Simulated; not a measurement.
Species: B. Configuration: [He] 2s2 2p1 (the NIST ground configuration). Method: scalar-relativistic Kohn-Sham, PBE, spin-polarised, spherical densities, finite nucleus; open shells are filled with parallel spins first; Fermi nuclear charge, rms radius 2.406 fm; computed with a radial shooting solver on a logarithmic mesh with Libxc functionals.

Normalised radial functions P(r) = r R(r), r in bohr:

r	1s up	1s down	2p down
0.01245	0.2443	0.2445	0.0005
0.01545	0.2986	0.2989	0.0008
0.01918	0.3637	0.3640	0.0012
0.0238	0.4410	0.4414	0.0018
0.02954	0.5317	0.5322	0.0028
0.03666	0.6368	0.6373	0.0042
0.0455	0.7561	0.7568	0.0063
0.05647	0.8885	0.8892	0.0095
0.07009	1.0306	1.0315	0.0141
0.08698	1.1766	1.1775	0.0209
0.108	1.3173	1.3183	0.0306
0.134	1.4399	1.4410	0.0444
0.1663	1.5287	1.5298	0.0636
0.2064	1.5661	1.5671	0.0898
0.2561	1.5364	1.5371	0.1246
0.3179	1.4299	1.4302	0.1694
0.3945	1.2481	1.2478	0.2250
0.4897	1.0077	1.0070	0.2909
0.6077	0.7399	0.7390	0.3648
0.7542	0.4833	0.4828	0.4417
0.9361	0.2752	0.2739	0.5151
1.162	0.1325	0.1314	0.5768
1.442	0.0518	0.0512	0.6124
1.79	0.0156	0.0154	0.6102
2.221	0.0034	0.0034	0.5670
2.756	0.0005	0.0005	0.4884
3.421	0.0000	0.0000	0.3879
4.246	0.0000	0.0000	0.2807
5.27	0.0000	0.0000	0.1808
6.54	0.0000	0.0000	0.1010
8.117	0.0000	0.0000	0.0478

1s up: eigenvalue -180.56 eV, 0 radial nodes, <r> = 0.330 bohr, 90 % of the charge inside 0.593 bohr. 1s down: eigenvalue -180.27 eV, 0 radial nodes, <r> = 0.329 bohr, 90 % of the charge inside 0.592 bohr. 2p down (empty): eigenvalue -2.944 eV, 0 radial nodes, <r> = 2.37 bohr, 90 % of the charge inside 4.12 bohr.

The run behind this needed 0.09 s on one thread (processor not recorded).
